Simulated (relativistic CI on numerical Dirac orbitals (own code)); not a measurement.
Computed by Dirac-Coulomb-Breit CI, KLI orbitals optimised for each configuration, QED by a radiative potential, unscaled Slater integrals (own radial code, finite nucleus).

The strongest absorption lines from the ground level of an ion, among the configurations computed and to levels below about 20200 eV (vacuum wavelength in Å, gf): 0.6928 (0.44), 0.7580 (0.66), 0.7586 (1.2), 0.7589 (2), 0.7894 (0.6), 0.9183 (2.2), 0.9340 (0.27), 3.4531 (0.73).

Which ion is it?
A. Fr80+
B. Fr78+
C. Fr82+
D. Md94+

A. Fr80+ has 7 electrons and the ground level 2s2 2p3 2P°_3/2; the strongest line goes to 2s2 2p2 3d 2D_5/2. The pattern of lines fixes the number of electrons, and along that sequence the line energies rise steadily with the charge (about as its square where n changes within one kind of shell, about linearly where n is kept but much faster in heavy ions where fine structure, which grows about as Z⁴, sets the gap, and irregularly where shells cross), which fixes Z. Configurations outside the model, such as inner-shell arrays, can give stronger lines. At this charge energies of transitions that change n are usually good to better than 1 %, and those within a shell (Δn = 0) to a few per cent.

LS names give the leading component of a level, which can be under half, so a name can repeat, a term be missing and a line seem to break the LS rules.

The calculation behind this took 0.92 s on one thread (processor not recorded).
